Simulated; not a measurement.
Reactions of `B[SiH2]B[SiH2]C`.

Computed with an electronic-structure code on PBE0-D4/def2-TZVP structures; ΔE is electronic, products minus reactants. CBS: MP2 limit from def2 TZ/QZ plus the TZ coupled-cluster correction, frozen cores. This one scheme is used for every species. DFT in def2-TZVPP. Elements past krypton have def2 core potentials. For Br, Sn outer-core shells are correlated without core-valence functions, which leaves a few kJ/mol of doubt a bond. Scalar relativity is left out up to krypton. Each species was taken in one conformer, which may not be the lowest.

| reaction | PBE-D4 (eV) | ωB97M-V (eV) |
| --- | --- | --- |
| `B[SiH2]B[SiH2]C` + `O[SiH2][SiH2]F` → `B[SiH2]BO` + `C[SiH2][SiH2][SiH2]F` | -1.04 | -0.90 |
| `B[SiH2]B[SiH2]C` + `C=CS` → `BSC=C` + `C[SiH2]B[SiH3]` | -1.23 | -1.29 |
| `B[SiH2]B[SiH2]C` + `[CH3][AlH][OH]` → `B[O][AlH][CH3]` + `C[SiH2]B[SiH3]` | -1.48 | -1.67 |
| `B[SiH2]B[SiH2]C` + HBr → `B[SiH2]Br` + `B[SiH2]C` | -0.72 | -0.97 |
| `B[SiH2]B[SiH2]C` + `CCCl` → `C[SiH2]CCCl` + `B[SiH2]B` | 0.11 | -0.04 |
| `B[SiH2]B[SiH2]C` + `C=CN[SiH3]` → `BN([SiH3])C=C` + `C[SiH2]B[SiH3]` | -1.42 | -1.58 |
| `B[SiH2]B[SiH2]C` + `C=C(O)[SiH3]` → `BOC(=C)[SiH3]` + `C[SiH2]B[SiH3]` | -1.47 | -1.66 |
| `B[SiH2]B[SiH2]C` + `[NH2][SnH3]` → `C[SiH2][NH][SnH3]` + `B[SiH2]B` | -0.51 | -0.76 |
| `B[SiH2]B[SiH2]C` + `BN(C)C` → `BCN(B)C` + `C[SiH2]B[SiH3]` | 0.01 | -0.14 |
| `B[SiH2]B[SiH2]C` + `BO` → `BO[SiH2]B` + `B[SiH2]C` | -0.49 | -0.81 |

Give the CCSD(T)/CBS values in the same order. (Estimate.)

The program gave: -0.85, -1.26, -1.59, -0.94, -0.01, -1.56, -1.61, -0.76, -0.07, -0.79 eV.

Largest T1 diagnostic: 0.016, for `B[SiH2]BO`.

Wall times of runs on species here (2 to 15 atoms): PBE-D4/def2-TZVPP single point (25 runs), 0.55 to 6.5 s each on 2 to 4 threads, plus one NVIDIA H100 GPU for 2 of the runs; PBE0-D4/def2-TZVP vibrational analysis (17 runs), 3.5 s to 5 min each on 2 to 4 threads, plus one NVIDIA H100 GPU for 2 of the runs. They ran on various AMD EPYC, Arm Neoverse and Intel Xeon processors (where recorded). Some hosts and some GPUs were shared, and the program was a development build.
